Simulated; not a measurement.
Program: an electronic-structure code. Geometries: PBE0-D4/def2-TZVP. ΔE: electronic, gas phase. CCSD(T)/CBS adds triple-zeta CCSD(T) − MP2 to the extrapolated MP2 energy (def2 sets, frozen cores). Double bonds are as drawn, so ΔE can hold a change between cis and trans. Functionals use def2-TZVPP. B3LYP here is the variant with VWN-RPA as its local correlation; programs differ in this. One conformer a species, not always the lowest. Close contacts that the SMILES don't draw, and that count in the energies: F···B 1.81 Å in `B/C=C(/B)CF`.

Reaction (formal exchange of groups at a B–C bond): `B/C=C(/B)CF` + `C=N[SiH2]C` → `B[SiH](C)N=C` + `B/C=C/CF`

```
             level  ΔE (kcal/mol)  difference from CCSD(T)/CBS
         r2SCAN-D4           15.3                          2.0
           PBE0-D4           13.5                          0.2
          B3LYP-D4           13.3                          0.0
           ωB97X-V           13.6                          0.3
            B2PLYP           13.6                          0.3
               PBE           13.8                          0.5
             B3LYP           12.5                         -0.8
     HF/def2-TZVPP            8.2                         -5.1
    MP2/def2-TZVPP           15.2                          1.9
   CCSD/def2-TZVPP           12.3                         -1.0
CCSD(T)/def2-TZVPP           13.6                          0.3
     HF/def2-QZVPP            8.2                         -5.1
    MP2/def2-QZVPP           15.1                          1.8
      HF/CBS(def2)            8.2                         -5.1
     MP2/CBS(def2)           14.9                          1.6
    CCSD/CBS(def2)           12.1                         -1.2
       CCSD(T)/CBS           13.3                            0
```

Largest T1 diagnostic among the species: 0.013.

In def2-TZVPP, CCSD(T) changes the Hartree–Fock value by +5.4 kcal/mol (the triples alone add +1.2 kcal/mol) and MP2 changes it by +7.0 kcal/mol. The D4 term adds +0.9 kcal/mol with B3LYP and +0.4 kcal/mol with PBE0; it sums over pairs of atoms, weighted by their polarisabilities, and B3LYP, whose exchange is more repulsive, gets the larger term.

CCSD(T)/CBS has its own doubt, a few kJ/mol and more with outer-core shells, so smaller differences from it don't rank the levels.

Wall times of runs on species here (11 to 13 atoms): PBE0-D4/def2-TZVPP single point (4 runs), 2.1 to 3.7 s each; r2SCAN-D4/def2-TZVPP single point (4 runs), 3.8 to 6 s each; wB97X-V/def2-TZVPP single point (4 runs), 5.5 to 9.5 s each; MP2/def2-QZVPP single point (4 runs), 19 to 37 s each; PBE0-D4/def2-TZVP vibrational analysis, 2 min; CCSD(T)/def2-TZVPP single point (4 runs), 75 s to 5.2 min each. They ran on 4 threads of Arm Neoverse V1 or Arm Neoverse V2 (where recorded). Some hosts were shared with other jobs. The program was a development build.
